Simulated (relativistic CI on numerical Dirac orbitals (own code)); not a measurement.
Computed by Dirac-Coulomb-Breit CI, separate exchange-only KLI orbitals for each configuration, a model potential for QED, unscaled Slater integrals (own radial code, finite nucleus).

The strongest absorption lines from the ground level of an ion, among the configurations computed and to levels below about 649 eV (vacuum wavelength in nm, gf): 2.3069 (0.64), 2.3127 (6.6), 2.3251 (3.3), 2.3381 (0.62), 2.3488 (4.5), 2.3679 (1.8), 2.7745 (0.47), 2.8578 (0.33).

**Question.** Which ion is it?
A. Hs⁶⁵⁺
B. Fl⁷³⁺
C. Hs⁶⁷⁺
D. No⁶¹⁺

**Answer.** C. Hs⁶⁷⁺ has 41 electrons and the ground level 4s²4p⁶4d⁵ ²D5/2; the strongest line goes to 4s²4p⁶4d⁴4f ²F°5/2. The pattern of lines fixes the number of electrons, and along that sequence the line energies rise steadily with the charge (about as its square where n changes within one kind of shell, about linearly where n is kept but much faster in heavy ions where fine structure, which grows about as Z⁴, sets the gap, and irregularly where shells cross), which fixes Z. Configurations outside the model, such as inner-shell arrays, can give stronger lines. At this charge energies of transitions that change n are usually good to better than 1 %, and those within a shell (Δn = 0) to a few per cent.

LS names give the leading component of a level, which can be under half, so a name can repeat, a term be missing and a line seem to break the LS rules.

The run behind this took 0.81 s of wall time on one thread of Intel Xeon 6975P-C (Granite Rapids). The host was shared with other jobs.
